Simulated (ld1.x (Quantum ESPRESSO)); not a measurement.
## arsenic (As) TM semilocal: all-electron and pseudo phase curves

arsenic, norm-conserving Troullier–Martins (semilocal form), made with ld1.x (Quantum ESPRESSO) 7.5 (PBE, scalar-relativistic). Core [Ne], reference 3s2 3p6 3d10 4s2 4p2 (charge +1). Waves: 3p (bound): rc 0.95 bohr; 3d (bound): rc 1.10 bohr; 3s (bound): rc 0.60 bohr. Local part: the s channel. Core correction: a·sin(br)/r model core, default radius (core density twice the valence density).

Occupied shells without a wave of their own: 4p, 4s. They enter only through the test configuration that unscreens the potential, and ld1.x also counts them in the model core charge.

The phase is arctan(r·u′/u) with u = r·R(r), unwrapped; energies in Ry, scanned from -17 to 5 Ry. A pole is an energy at which the radial function vanishes at the test radius. The pseudo phase is shifted by a multiple of π to meet the all-electron one at the reference energy, and phase errors are pseudo minus all-electron; the curves can meet again beyond the range given. Levels narrower than the energy grid can be missing from the lists of poles.

Q: For each channel, where are the poles, and over which energies does the pseudopotential scatter like the atom?

A:

```
channel  radius (bohr)  reference energy (Ry)  poles, all-electron  poles, pseudo  unbroken range about the reference energy with phases within 0.05 rad  phase error 1 Ry above the reference energy (rad)
      s           1.20                 -14.71               -14.05         -14.05                                                              below 1.2                                             -0.000
      p           1.20                 -10.54                -9.69          -9.69                                                              below 2.4                                             -0.000
      d           1.20                  -3.70                -2.47          -2.41                                                              below 1.6                                             +0.007
```

ld1.x takes every shell without a wave as core, so the model core holds the 4p, 4s electrons as well and exchange and correlation see them twice. This cancels in the reference configuration, but the file is broken for other ones, and its errors say nothing about a proper core correction.

Phases in the d channel:

```json
{"E (Ry)": "-17.00", "all-electron": "1.358", "pseudo": "1.360"}
{"E (Ry)": "-16.04", "all-electron": "1.350", "pseudo": "1.353"}
{"E (Ry)": "-15.08", "all-electron": "1.342", "pseudo": "1.345"}
{"E (Ry)": "-14.12", "all-electron": "1.333", "pseudo": "1.336"}
{"E (Ry)": "-13.16", "all-electron": "1.322", "pseudo": "1.326"}
{"E (Ry)": "-12.20", "all-electron": "1.309", "pseudo": "1.314"}
{"E (Ry)": "-11.24", "all-electron": "1.294", "pseudo": "1.299"}
{"E (Ry)": "-10.28", "all-electron": "1.275", "pseudo": "1.282"}
{"E (Ry)": "-9.32", "all-electron": "1.251", "pseudo": "1.258"}
{"E (Ry)": "-8.36", "all-electron": "1.218", "pseudo": "1.227"}
{"E (Ry)": "-7.40", "all-electron": "1.169", "pseudo": "1.180"}
{"E (Ry)": "-6.44", "all-electron": "1.084", "pseudo": "1.099"}
{"E (Ry)": "-5.48", "all-electron": "0.891", "pseudo": "0.913"}
{"E (Ry)": "-4.52", "all-electron": "0.137", "pseudo": "0.164"}
{"E (Ry)": "-3.56", "all-electron": "-1.201", "pseudo": "-1.200"}
{"E (Ry)": "-2.60", "all-electron": "-1.548", "pseudo": "-1.539"}
{"E (Ry)": "-1.64", "all-electron": "-1.677", "pseudo": "-1.661"}
{"E (Ry)": "-0.68", "all-electron": "-1.754", "pseudo": "-1.731"}
{"E (Ry)": "0.28", "all-electron": "-1.814", "pseudo": "-1.782"}
{"E (Ry)": "1.24", "all-electron": "-1.870", "pseudo": "-1.826"}
{"E (Ry)": "2.20", "all-electron": "-1.932", "pseudo": "-1.870"}
{"E (Ry)": "3.16", "all-electron": "-2.006", "pseudo": "-1.917"}
{"E (Ry)": "4.12", "all-electron": "-2.104", "pseudo": "-1.971"}
```

The run behind this took 1.3 s (wall time) on one thread (processor not recorded).
